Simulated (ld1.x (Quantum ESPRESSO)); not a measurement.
Plane-wave convergence, TM potential for chromium

| Quantity | Value |
| --- | --- |
| Element | chromium |
| Generator | ld1.x (Quantum ESPRESSO) 7.5 |
| Type | norm-conserving Troullier–Martins (Kleinman–Bylander form) |
| Functional | PBE |
| Relativity | scalar-relativistic |
| Frozen core | [Ne] |
| Valence charge | 14 |
| Reference configuration | 3s2 3p6 3d5 4s1 4p0 |
| Partial waves | 3s (bound): rc 0.90 bohr; 3p (bound): rc 1.20 bohr; 3d (bound): rc 1.90 bohr |
| Local potential | the d channel |
| Core correction | Bessel-smoothed model core inside 0.55 bohr |

Occupied shells without a wave of their own: 4s. They enter only through the test configuration that unscreens the potential, and ld1.x also counts them in the model core charge.

The pseudo-atom Hamiltonian at the reference potential is diagonalised in spherical Bessel functions j_l(qr) that vanish at 20 bohr, with q² up to the cutoff. All-electron valence levels (Ry): 3s -5.4382, 4s -0.2945, 3p -3.3400, 4p -0.0727, 3d -0.2141.

**Question.** How do the lowest levels (Ry) of each channel move with the cutoff, and are there ghosts?

**Answer.**

```tsv
cutoff (Ry)	s #1	s #2	p #1	p #2	d #1	f #1	f #2	Σ f·Δε (mRy)
8	-4.8195	-0.2399	-1.3768	-0.0235	0.0495	0.1056	0.2273	14372.7
21	-5.0281	-0.2695	-2.9944	-0.0560	0.0472	0.1056	0.2273	4208.9
50	-5.3611	-0.2734	-3.3381	-0.0652	-0.1965	0.1056	0.2273	258.9
90	-5.4163	-0.2768	-3.3396	-0.0654	-0.2139	0.1056	0.2273	48.3
180	-5.4372	-0.2783	-3.3400	-0.0654	-0.2140	0.1056	0.2273	2.2
350	-5.4383	-0.2784	-3.3400	-0.0654	-0.2140	0.1056	0.2273	0.0
400	-5.4383	-0.2784	-3.3400	-0.0654	-0.2140	0.1056	0.2273	0.0
```

Result: no extra level below or beside the all-electron valence levels (s, p, d, f tested); 10 mRy is reached at 160 Ry and 1 mRy at 260 Ry.

ld1.x takes every shell without a wave as core, so the model core holds the 4s electrons as well and exchange and correlation see them twice. This cancels in the reference configuration, but the file is broken for other ones, and its errors say nothing about a proper core correction.

Time and hardware: the run behind this needed 2.1 s (wall time) on one thread (processor not recorded).
